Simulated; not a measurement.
Results of a calculation; reference values are marked as such.
Valence configurations of the neptunium ion Np3+ (all share [Rn]). Code: a radial shooting solver on a logarithmic mesh with Libxc functionals. Model: Dirac Kohn-Sham, PBEsol, spin-unpolarised, spherical densities, finite nucleus; open shells are shared between the two j in proportion to 2j + 1; Fermi nuclear charge, rms radius 5.7436 fm. Energies are relative to 5f4; eigenvalues in eV.

| valence | E (eV) | e(5f5/2) | e(5f7/2) | e(6d3/2) | e(6d5/2) | e(7p1/2) |
|---|---|---|---|---|---|---|
| 5f4 | 0.000 | -27.470 | -26.464 | - | - | - |
| 5f3.5 6d0.5 | 2.490 | -29.303 | -28.260 | -23.738 | -22.817 | - |
| 5f3.5 7s0.5 | 2.857 | -30.218 | -29.170 | - | - | - |
| 5f3 6d1 | 5.532 | -31.195 | -30.113 | -24.498 | -23.533 | - |
| 5f3.5 7p0.5 | 5.872 | -30.831 | -29.780 | - | - | -18.652 |
| 5f3 7s1 | 6.607 | -33.079 | -31.987 | - | - | - |
| 5f3 7p1 | 12.869 | -34.299 | -33.202 | - | - | -19.832 |
| 5f2 6d1 7s1 | 15.062 | -37.095 | -35.925 | -27.371 | -26.272 | - |
| 5f2 7s2 | 17.030 | -39.084 | -37.903 | - | - | - |
| 5f2.5 7s0.5 7p1 | 17.831 | -37.250 | -36.110 | - | - | -20.594 |

NIST lists [Rn] 5f4 as the ground configuration; this level of theory agrees among the configurations tried. The energies are those of spherical spin-averaged densities, not of single terms.

Timing: 10 timed runs behind this took 0.26 to 0.28 s of wall time each (median 0.27 s), on one thread (processor not recorded).
